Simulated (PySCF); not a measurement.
Indirect couplings

Geometry:
```tsv
atom	x (Å)	y (Å)	z (Å)
C1	4.076	-0.798	0.109
C2	2.933	0.120	-0.292
C3	1.562	-0.473	0.015
C4	0.451	0.468	-0.407
N5	-0.925	-0.017	-0.128
C6	-1.252	-1.234	-0.894
Al7	-1.143	-0.513	1.915
C8	-1.922	1.047	-0.304
C9	-2.042	1.723	-1.660
F10	-0.966	2.447	-1.982
F11	-2.249	0.855	-2.656
F12	-3.084	2.554	-1.625
H13	4.025	-1.759	-0.429
H14	5.053	-0.344	-0.112
H15	4.048	-1.022	1.187
H16	3.000	0.349	-1.370
H17	3.033	1.088	0.229
H18	1.466	-1.442	-0.502
H19	1.487	-0.689	1.093
H20	0.562	1.424	0.127
H21	0.544	0.686	-1.485
H22	-1.083	-1.096	-1.972
H23	-2.306	-1.491	-0.723
H24	-0.638	-2.065	-0.527
H25	-2.750	-0.577	1.953
H26	-0.380	-1.918	2.044
H27	-0.451	0.795	2.548
H28	-2.913	0.637	-0.063
H29	-1.719	1.843	0.429
```

Method: B3LYP/pcJ-1 (spin–dipole term only in couplings to heteroatoms)//PBE0-D3(BJ)/def2-SVP, PySCF 2.14; isolated molecule, single conformer, non-relativistic. Couplings are averaged over pairs made equivalent by symmetry, fast rotation or ring inversion, so a value needn't be that of the named pair in this geometry, while other rotamers aren't included; one pair stands for each set, and the list holds a selection of those of at least 0.8 Hz over up to four bonds, among pairs with at least one F or H atom (others weren't computed). One-bond C–F couplings come out tens of Hz too large with common functionals.

Isotopes: $^{13}$C, $^{19}$F, $^{27}$Al, $^{1}$H.

```json
{"pair": "C1, H13", "bonds": "1", "J (Hz)": "132.5"}
{"pair": "C2, H16", "bonds": "1", "J (Hz)": "?"}
{"pair": "C2, H17", "bonds": "1", "J (Hz)": "?"}
{"pair": "C3, H18", "bonds": "1", "J (Hz)": "130.8"}
{"pair": "C3, H19", "bonds": "1", "J (Hz)": "135.7"}
{"pair": "C4, H20", "bonds": "1", "J (Hz)": "144.2"}
{"pair": "C4, H21", "bonds": "1", "J (Hz)": "142.4"}
{"pair": "C6, H22", "bonds": "1", "J (Hz)": "146.2"}
{"pair": "Al7, H25", "bonds": "1", "J (Hz)": "261.3"}
{"pair": "C8, H28", "bonds": "1", "J (Hz)": "149.1"}
{"pair": "C8, H29", "bonds": "1", "J (Hz)": "147.3"}
{"pair": "C9, F10", "bonds": "1", "J (Hz)": "-349.2"}
{"pair": "C1, H16", "bonds": "2", "J (Hz)": "-3.7"}
{"pair": "C2, H19", "bonds": "2", "J (Hz)": "?"}
{"pair": "C3, H16", "bonds": "2", "J (Hz)": "?"}
{"pair": "C4, H18", "bonds": "2", "J (Hz)": "?"}
{"pair": "C8, F10", "bonds": "2", "J (Hz)": "?"}
{"pair": "H18, H19", "bonds": "2", "J (Hz)": "-13.9"}
{"pair": "H22, H23", "bonds": "2", "J (Hz)": "-13.1"}
{"pair": "C4, H16", "bonds": "3", "J (Hz)": "3.1"}
{"pair": "Al7, H20", "bonds": "3", "J (Hz)": "0.8"}
{"pair": "H17, H19", "bonds": "3", "J (Hz)": "4.5"}
{"pair": "H19, H20", "bonds": "3", "J (Hz)": "4.9"}
{"pair": "C6, F11", "bonds": "4", "J (Hz)": "?"}
{"pair": "Al7, F10", "bonds": "4", "J (Hz)": "?"}
{"pair": "C9, H25", "bonds": "4", "J (Hz)": "1.2"}
```

Q: Estimate the withheld couplings, with signs.

A: 
- $^{1}J$(C2,H16) = 129.5 Hz (bond length 1.105 Å, sp3 carbon)
- $^{1}J$(C2,H17) = 130.9 Hz (bond length 1.104 Å, sp3 carbon)
- $^{2}J$(C2,H19) = -4.3 Hz (angle at C3 110°)
- $^{2}J$(C3,H16) = -3.8 Hz (angle at C2 109°)
- $^{2}J$(C4,H18) = -4.8 Hz (angle at C3 111°)
- $^{2}J$(C8,F10) = 31.8 Hz (mean over equivalent pairs that range from 25.9 to 42.9 Hz in this conformer)
- $^{4}J$(C6,F11) = 2.3 Hz (mean over equivalent pairs that range from -0.5 to 7.6 Hz in this conformer)
- $^{4}J$(Al7,F10) = 1.0 Hz (mean over equivalent pairs that range from 0.0 to 1.9 Hz in this conformer)

The B3LYP/pcJ-1 indirect spin-spin coupling run behind this (29 atoms in its input) took 11 min on 2 threads of AMD EPYC 7571, with a peak memory of 4.5 GiB. The host was shared with other jobs, which can slow a run.
